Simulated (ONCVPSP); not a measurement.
**Building the ONCV potential for ytterbium (Yb) (PBE, scalar-relativistic).**

ONCVPSP 4.0.1 input, shortened (lines: element, Z, core and valence counts, functional; n l f; lmax; l rc ep ncon nbas qcut; lloc lpopt rc5 dvloc0; l nproj debl; icmod fcfact rcfact), PBE, scalar-relativistic:

```
  Yb 70.00    9    4        4      upf
    1    0    2.00
    2    0    2.00
    2    1    6.00
    3    0    2.00
    3    1    6.00
    3    2   10.00
    4    0    2.00
    4    1    6.00
    4    2   10.00
    4    3   14.00
    5    0    2.00
    5    1    6.00
    6    0    2.00
    3
    0    1.95    0.00    3    6    6.10
    1    1.75    0.00    3    7   10.00
    2    1.65    0.02    3    8    5.70
    3    0.60    0.00    3    7   20.10
    4    3    0.50    0.00
    0    2    2.80
    1    2    0.90
    2    2    3.40
    3    2    3.40
    1    0.30    0.00
```

All-electron outer shells of the reference configuration (PBE, scalar-relativistic, ld1.x):

```
shell  level (eV)  outermost node (bohr)  outermost maximum (bohr)
   5s      -54.92                   0.58                      1.07
   5p      -27.42                   0.62                      1.24
   6s       -3.92                   1.47                      3.28
   4f       -3.01                      –                      0.49
```

(1) Does this generation succeed?

## Answers

(1) No. ONCVPSP 4.0.1 stopped with "sratom123: lschfb convergence ERROR n,l,iter= 4 3 2": the all-electron bound-state solver failed for one shell.

The ONCVPSP run behind this lasted 0.04 s of wall time on one thread (processor not recorded).
